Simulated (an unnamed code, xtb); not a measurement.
Final energies of Al(iBu)3, multiplicity 1 in kcal/mol relative to the start "ligands placed rigidly round Al1: trigonal pyramidal", each level at its own relaxed geometry (xtb for GFN2-xTB, else the unnamed code in def2-SVP; the unnamed code runs restricted). These are local relaxations, not a global search.

The structure taken as zero, at B3LYP (VWN5)/def2-SVP:

```xyz
40

Al     0.1776     0.0820    -0.5716
C      2.1625     0.2606    -0.6508
C      2.9750     1.0558     0.3983
C      2.7693     0.4994     1.8140
C      2.6927     2.5634     0.3547
H      2.3628     0.6932    -1.6551
H      2.5661    -0.7673    -0.7121
H      4.0494     0.9288     0.1595
H      1.7208     0.6261     2.1445
H      3.4058     1.0161     2.5521
H      3.0062    -0.5764     1.8645
H      1.6525     2.7914     0.6419
H      2.8555     2.9737    -0.6560
H      3.3534     3.1120     1.0471
C     -0.8926     1.7439    -0.3226
C     -2.3955     1.8539    -0.6625
C     -3.2676     0.9801     0.2489
C     -2.6691     1.5627    -2.1449
H     -0.3359     2.5178    -0.8885
H     -0.7381     2.0383     0.7370
H     -2.7045     2.9028    -0.4837
H     -3.0485    -0.0922     0.1122
H     -4.3405     1.1273     0.0390
H     -3.1010     1.2204     1.3125
H     -2.4212     0.5176    -2.4031
H     -2.0713     2.2195    -2.7991
H     -3.7311     1.7188    -2.3990
C     -0.6067    -1.7052    -0.9932
C     -0.4806    -2.8815     0.0076
C     -1.1535    -2.5624     1.3495
C      0.9714    -3.3305     0.2193
H     -0.1429    -2.0114    -1.9542
H     -1.6767    -1.5576    -1.2289
H     -1.0207    -3.7480    -0.4224
H     -0.6461    -1.7230     1.8623
H     -1.1227    -3.4260     2.0351
H     -2.2099    -2.2773     1.2170
H      1.5699    -2.5479     0.7166
H      1.4651    -3.5661    -0.7380
H      1.0207    -4.2325     0.8522
```
Charge 0, spin multiplicity 1.

Some of these ends are very flat (a mode under 20 cm⁻¹), so their symmetry is not resolved and earns no star.

| start | ends at B3LYP (VWN5) as | GFN2-xTB | PBE | B3LYP (VWN5) |
|---|---|---|---|---|
| reference geometry (rough xTB geometry) | same bonds, trigonal planar (C1); against the zero: another conformation, C–Al–C–C torsions 32/78/89/93/99/150° against 11/50/73/116/139/161° | -1.7 | 0.1 | 0.1 |
| ligands placed rigidly round Al1: trigonal pyramidal | same bonds, trigonal planar (C1) | 0.0 | 0.0 | 0.0 |
